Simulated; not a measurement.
One start relaxed at several levels (unnamed code in def2-TZVP; the program runs unrestricted): TiCl2(OSiH3), multiplicity 2.

```xyz
8

Ti     0.1911     0.4697     1.6728
Cl     0.1372    -0.8297     3.3419
Cl     1.2464     2.2562     1.9311
O     -0.3806    -0.0031     0.1215
Si    -0.3228    -0.3915    -1.4580
H      0.3407     0.7205    -2.1602
H     -1.7004    -0.5839    -1.8993
H      0.4885    -1.6383    -1.5498
```
Charge 0, spin multiplicity 2.

Bonds are judged by distance (1.2 times the sum of covalent radii, 1.32 for bridging hydrogen, 1.5 where pieces are held stiffly; atoms across a flat four-ring of two O, N, S or halogen bridges, and doubly bridged s-block atoms, are not joined).

The multiplicity alone is fixed; the levels may sit in different spatial states.

```csv
level,first stationary point,lowering from it (kcal/mol),final structure,point group,Cl–Ti bonds (Å),O–Si bonds (Å),O–Ti bonds (Å),lowest mode (cm⁻¹),"rough cost (core-s, shared machine)"
PBE,very flat minimum (lowest mode 12 cm⁻¹; its symmetry is not resolved),0.0,"same bonds, trigonal planar",C1,2.215,1.670,1.788,12,500
r2SCAN,very flat minimum (lowest mode 6 cm⁻¹; its symmetry is not resolved),0.0,"same bonds, trigonal planar",C1,2.210 to 2.211,1.654,1.782,6,1000
B3LYP (VWN5),very flat minimum (lowest mode 1 cm⁻¹; its symmetry is not resolved),0.0,"same bonds, trigonal planar",C1,2.226,1.658,1.788,1,1000
PBE0,very flat minimum (lowest mode 7 cm⁻¹; its symmetry is not resolved),0.0,"same bonds, trigonal planar",C1,___,___,___,7,1000
```

Problem. Estimate the withheld PBE0 entries.

Solution. 
- PBE0, Cl–Ti bonds (Å): 2.211
- PBE0, O–Si bonds (Å): 1.652
- PBE0, O–Ti bonds (Å): 1.777

No other multiplicity that converged ends lower.
PBE, B3LYP (VWN5), PBE0: At the end point <S²> = 0.75.
r2SCAN: At the end point <S²> = 0.76.
